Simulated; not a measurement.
The gradient vanishes at this geometry of OsH4.

```xyz
5

Os     0.2333     0.0002    -0.2295
H      1.8294    -0.0430     0.2895
H     -0.3459     1.5640    -0.1634
H     -1.3083     0.0192     0.3343
H     -0.4085    -1.5403    -0.2309
```
Charge 0, spin multiplicity 5.

Q: A frequency calculation with PBE0/def2-TZVP with def2 ECPs, unrestricted follows. What does it show?

A: Minimum. Modes (cm⁻¹): 393, 498, 721, 768, 835, 1886, 1901, 2059, 2104. At this level the state lies 176.6 kJ/mol above the end found at multiplicity 1. At this point <S²> = 6.01. Spin–orbit coupling is left out, which matters for heavy atoms.
